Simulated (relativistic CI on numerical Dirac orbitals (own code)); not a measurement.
## Electric-dipole transitions in Pa⁸⁷⁺

Calculated at this level of theory: Dirac-Coulomb-Breit CI, separate exchange-only KLI orbitals for each configuration, model QED (radiative potential, 1s self-energy scaled to tabulated hydrogen-like ionisation energies), unscaled Slater integrals (own radial code, finite nucleus).

Configurations in the expansion (outside the closed core 1s2): 2s², 2s2p, 2p², 2p3s, 2p3p, 2s3s, 2s3p, 2s3d, 2s4s, 2s4p, 2s4d, 2s4f, 2s5s, 2s5p, 3s², 2s5d, 2s5f, 2s5g, 3s3p, 3p². Levels of other configurations are missing.

```csv
λ vac (Å),Lower,Upper,A (s⁻¹),log gf,S velocity/length
0.6001,2s2p ³P°2 [5],2s4d ³D3 [43],1.29e+15,-0.31,0.99
0.6395,2s2p ³P°2 [5],2p3p ³D3 [31],1.00e+15,-0.37,0.98
0.6488,2s2p ³P°0 [2],2s3d ³D1 [21],2.65e+15,-0.30,0.99
0.6499,2s2p ³P°1 [3],2s3d ³D2 [22],4.06e+15,0.11,0.99
0.6825,2s² ¹S0 [1],2s3p ³P°1 [13],1.28e+15,-0.57,0.99
0.8005,2s2p ³P°2 [5],2s3d ³D3 [25],3.93e+15,0.42,1.00
0.8055,2s2p ¹P°1 [6],2s3d ¹D2 [26],3.31e+15,0.21,0.99
1.8949,2s3p ³P°1 [13],2s4d ³D2 [42],3.10e+14,-0.08,1.00
2.2533,2s3p ³P°2 [19],2s4d ³D3 [43],4.16e+14,0.35,1.00
2.2540,2s3p ¹P°1 [20],2s4d ¹D2 [44],3.77e+14,0.16,1.00
2.2657,2s3d ³D1 [21],2s4f ³F°2 [46],7.33e+14,0.45,1.00
2.2682,2s3d ³D2 [22],2s4f ³F°3 [45],8.08e+14,0.64,1.00
2.3654,2s3d ³D3 [25],2s4f ³F°4 [47],8.27e+14,0.80,1.00
2.3760,2s3d ¹D2 [26],2s4f ¹F°3 [48],7.34e+14,0.64,1.00
2.8715,2s2p ³P°2 [5],2p² ³P2 [9],7.96e+13,-0.31,1.00
2.8910,2s² ¹S0 [1],2s2p ¹P°1 [6],1.04e+14,-0.41,1.02
2.9017,2s2p ³P°1 [3],2p² ¹D2 [8],7.57e+13,-0.32,1.02
2.9541,2s2p ¹P°1 [6],2p² ³P2 [9],7.38e+13,-0.32,1.02
4.8591,2s4p ³P°2 [39],2s5d ³D3 [57],8.50e+13,0.32,1.00
4.8800,2s4d ³D1 [41],2s5f ³F°2 [60],1.32e+14,0.37,1.00
4.8846,2s4d ³D2 [42],2s5f ³F°3 [59],1.46e+14,0.56,1.00
5.0666,2s4d ³D3 [43],2s5f ³F°4 [61],1.55e+14,0.73,1.00
5.0800,2s4d ¹D2 [44],2s5f ¹F°3 [63],1.48e+14,0.60,1.00
5.0856,2s4f ³F°3 [45],2s5g ³G4 [62],2.51e+14,0.94,1.00
5.0864,2s4f ³F°2 [46],2s5g ³G3 [64],2.40e+14,0.81,1.00
5.1713,2s4f ³F°4 [47],2s5g ³G5 [65],2.55e+14,1.05,1.00
5.1747,2s4f ¹F°3 [48],2s5g ¹G4 [66],2.48e+14,0.95,1.00
9.7227,2s3s ³S1 [11],2s3p ³P°2 [19],1.27e+13,-0.05,1.01
9.8909,2p3s ³P°1 [16],2p3p ³D2 [23],1.12e+13,-0.08,1.03
10.004,2p3s ³P°2 [27],2p3p ³D3 [31],1.18e+13,0.09,1.04
```

Terms are leading LS components. Brackets give the number of a level in order of energy, since labels repeat. The list gives strong lines, with weight on those to low levels, among the lowest 66 of 76 levels, so that lines to higher ones, which can be the strongest, are missing. Levels whose partners in the same complex of configurations lie outside the list can be far off, and so can their lines. Rates are taken at the computed energies, electric ones in the length gauge. A velocity-to-length ratio far from 1 marks an uncertain rate.

At this charge energies of transitions that change n are usually good to better than 1 %, and those within a shell (Δn = 0) to a few per cent.

(1) From the table, what is the radiative lifetime of 2s4d ³D3?

Answers

(1) The listed rates from this level add up to about 1.70e+15 s⁻¹, 100 % of its decay; with all channels τ = 5.86e-16 s.

LS names give the leading component of a level, which can be under half, so a name can repeat, a term be missing and a line seem to break the LS rules.

The run behind this needed 2.3 s of wall time on one thread (processor not recorded).
